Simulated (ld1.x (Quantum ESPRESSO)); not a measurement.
# Transferability test, TM potential for Be

| Quantity | Value |
| --- | --- |
| Element | Be |
| Generator | ld1.x (Quantum ESPRESSO) 7.5 |
| Type | norm-conserving Troullier–Martins (Kleinman–Bylander form) |
| Functional | PW91 |
| Relativity | non-relativistic |
| Frozen core | none |
| Valence charge | 4 |
| Reference configuration | 1s2 2s1 2p0 (charge +1) |
| Partial waves | 1s (bound): rc 0.40 bohr; 2p (bound, empty): rc 4.15 bohr; 3d channel at -0.15 Ry: rc 4.40 bohr |
| Local potential | the d channel |
| Core correction | none |

Occupied shells without a wave of their own: 2s. They enter only through the test configuration that unscreens the potential.

Energies are relative to the spin-unpolarised reference configuration 1s2 2s1 2p0; without spin polarisation the order of configurations can differ from experiment.

```json
{"valence configuration": "1s2 2s2 2p0", "charge": "0", "ΔE all-electron (eV)": "-9.578", "error AE − PS (meV)": "-1492"}
{"valence configuration": "1s2 2s0 2p0", "charge": "+2", "ΔE all-electron (eV)": "18.015", "error AE − PS (meV)": "+2794"}
{"valence configuration": "1s2 2s1.5 2p0", "charge": "+0.5", "ΔE all-electron (eV)": "-5.803", "error AE − PS (meV)": "-884"}
{"valence configuration": "1s2 2s0 2p1", "charge": "+1", "ΔE all-electron (eV)": "3.913", "error AE − PS (meV)": "+2054"}
{"valence configuration": "1s2 2s0 2p2", "charge": "0", "ΔE all-electron (eV)": "-2.322", "error AE − PS (meV)": "+1645"}
{"valence configuration": "1s2 2s1 2p1", "charge": "0", "ΔE all-electron (eV)": "-5.966", "error AE − PS (meV)": "+58"}
{"valence configuration": "1s1 2s2 2p0", "charge": "+1", "ΔE all-electron (eV)": "118.925", "error AE − PS (meV)": "-4716"}
```

Levels in the configuration 1s1 2s2 2p0:

```
level  all-electron (eV)  pseudo (eV)
   1s           -151.521     -155.841
   2s            -18.076      -15.005
```

These tests converged, but a pseudo level misses the all-electron one widely, so the file describes the atom poorly there or has found another state: 1s2 2s0 2p0: empty 2s by 4.1 eV (a node warning on the way); 1s2 2s0 2p1: empty 2s by 2.5 eV; 1s2 2s1 2p1: 2s by 1.5 eV; 1s1 2s2 2p0: 2s by 3.1 eV. The 2s level has no wave, so the channel is fitted at the deeper level alone: the likely source of the large errors.

The potential misses its own reference levels by up to 2.1 eV, so it is not fit for use.

Cost: the calculation behind this took 1 s of wall time on one thread (processor not recorded).
